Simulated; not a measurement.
Input (RI-MP2/aug-cc-pV(T+d)Z): A basis named .json is the Basis Set Exchange file of that set.

Input:
```yaml
crystal:
  periodic: [false, false, false]
  atoms:
    - {symbol: B, position_ang: [-0.00000000, -0.00000000, -1.23654853]}
    - {symbol: Cl, position_ang: [0.00000000, 0.00000000, 0.36369074]}
basis:
  gaussian:
    orbitals: aug-cc-pV_T+d_Z.json
    fitting: {mean_field: def2-universal-jkfit, correlation: aug-cc-pVTZ-RIFIT.json}
total_charge: 1
magnetization: {spin_polarized: true, initial_magnetization: 1}
correlation: {method: mp2, electrons: outside_noble_gas}
```

End of the output:

```
integrals: 0.02 GiB planned
203 factors; integrals over basis functions are off by at most 1.4e0 eV
253 factors; integrals over basis functions are off by at most 7.7e-1 eV
mean field: 0.14 GiB planned
mean field evaluation 1: about -13163.3198 eV, gradient 1.8e1 eV
mean field evaluation 2: about -13165.1935 eV, gradient 1.0e1 eV
mean field evaluation 4: about -13165.8238 eV, gradient 1.1e0 eV
mean field evaluation 8: about -13165.8509 eV, gradient 2.7e-6 eV
mean field -13165.85086621 eV, -483.8360951988 hartree, gradient 2.7e-6 eV, S^2 0.761528; 0 other end points of the search recorded, 0 dependent functions left out
6 core orbitals not correlated
reference -13165.85086621 eV, -483.8360951988 hartree; 5, 4 occupied and 90, 91 virtual orbitals, 253 factors
second order -6.31224050 eV of doubles, -0.00000000 eV of singles
Total energy: -13172.16310671 eV, -484.0680657587 hartree
```
